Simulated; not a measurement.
The numbers below are computed, except where a source is named.
All-electron atom: In38+ in [Ne] 3s1. Code: a radial shooting solver on a logarithmic mesh with Libxc functionals. Model: Dirac Kohn-Sham, PBE, spin-unpolarised, spherical densities, finite nucleus; Fermi nuclear charge, rms radius 4.6156 fm.

Normalised radial functions P(r) = r R(r) (large component), r in bohr:

r,2s1/2,3p3/2
0.001417,0.3690,0.0036
0.001967,0.4871,0.0068
0.002709,0.6316,0.0125
0.003761,0.8113,0.0233
0.005221,1.0183,0.0429
0.007247,1.2357,0.0778
0.01006,1.4257,0.1383
0.01385,1.5196,0.2362
0.01923,1.4206,0.3936
0.0267,1.0009,0.6211
0.03706,0.1715,0.9054
0.05145,-1.0119,1.1715
0.07142,-2.2305,1.2451
0.09836,-2.9247,0.8918
0.1365,-2.6974,-0.0496
0.1895,-1.6892,-1.2945
0.2631,-0.6533,-2.0407
0.3653,-0.1333,-1.6840
0.503,-0.0122,-0.7574
0.6983,-0.0003,-0.1528
0.9694,0.0000,-0.0108

2s1/2: eigenvalue -6388.3 eV, 1 radial node at r = 0.0391 bohr, <r> = 0.126 bohr, 90 % of the charge inside 0.194 bohr. 3p3/2 (empty): eigenvalue -2455.2 eV, 1 radial node at r = 0.135 bohr, <r> = 0.295 bohr, 90 % of the charge inside 0.435 bohr.

The calculation behind this took 0.05 s of wall time on one thread of Arm Neoverse V2. The host was shared, so the time is rough.
